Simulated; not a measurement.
Born–Oppenheimer molecular dynamics of H₁₂O₄Si₅ (21 atoms, charge 0, multiplicity 1). It goes on from the last frame of an earlier run, with new velocities.

Method: RKS revPBE-D4/STO-3G.

| Item | Value |
| --- | --- |
| ensemble | NVT, Langevin thermostat |
| time step | 2 fs |
| steps asked | 40 |
| set temperature | 3000 K |
| friction | 0.01 /fs |
| seed | 657227 |

First frame:

```xyz
21
Properties=species:S:1:pos:R:3
Si -0.280 -0.253 -0.015
O -0.322 -0.929 1.555
Si -0.876 0.124 2.810
H -2.338 0.286 2.796
H -0.436 -0.557 4.025
H -0.240 1.447 2.830
O 1.284 0.126 -0.574
Si 2.370 -1.216 -0.337
H 1.862 -2.450 -0.923
H 3.627 -0.808 -0.935
H 2.643 -1.492 1.063
O -1.162 1.246 -0.150
Si -2.635 1.140 -1.050
H -3.503 0.035 -0.629
H -3.234 2.444 -0.828
H -2.377 0.976 -2.466
O -0.985 -1.437 -1.040
Si -1.690 -2.793 -0.248
H -0.724 -3.746 0.342
H -2.562 -2.369 0.842
H -2.429 -3.499 -1.289
```

**Question.** What does the run give?

**Answer.** The run went to its last step.

```json
{"steps done": "40", "time covered": "80 fs", "mean temperature over the second half": "2255 K", "spread of the potential energy over the second half": "50.5 meV per atom", "mean potential energy of the second half above the start": "248.6 meV per atom"}
```

The mean temperature of the second half is 25 % below the set value. A step of 2 fs is long for free X–H stretches (periods near 10 fs) and can bias their spread and the temperature. A run of 0.08 ps of so small a system gives no equilibrium averages. Limits of this set-up: minimal basis.

**Question.** What happens to the structure?

**Answer.** Joined: Si8–O17 3.44 → 1.83 Å. Pairs count as bonded within 1.25 times the sum of covalent radii (0.12 Å more for H–H). The details hang on the random start.

**Question.** How do temperature and energy run in time?

**Answer.** 
```json
{"time (fs)": "0", "T (K)": "2857", "potential energy less start (eV)": "0.000"}
{"time (fs)": "6", "T (K)": "1887", "potential energy less start (eV)": "3.180"}
{"time (fs)": "12", "T (K)": "2025", "potential energy less start (eV)": "3.056"}
{"time (fs)": "18", "T (K)": "1976", "potential energy less start (eV)": "3.728"}
{"time (fs)": "24", "T (K)": "2120", "potential energy less start (eV)": "4.191"}
{"time (fs)": "30", "T (K)": "2230", "potential energy less start (eV)": "4.011"}
{"time (fs)": "36", "T (K)": "1559", "potential energy less start (eV)": "5.716"}
{"time (fs)": "42", "T (K)": "2276", "potential energy less start (eV)": "4.553"}
{"time (fs)": "48", "T (K)": "2204", "potential energy less start (eV)": "5.206"}
{"time (fs)": "54", "T (K)": "1814", "potential energy less start (eV)": "6.494"}
{"time (fs)": "60", "T (K)": "2564", "potential energy less start (eV)": "4.816"}
{"time (fs)": "66", "T (K)": "2041", "potential energy less start (eV)": "5.746"}
{"time (fs)": "72", "T (K)": "2316", "potential energy less start (eV)": "5.719"}
{"time (fs)": "78", "T (K)": "2354", "potential energy less start (eV)": "5.078"}
```

Run time: 6.8 min on 1 thread of Arm Neoverse V2 (shared host), peak memory 0.16 GiB.
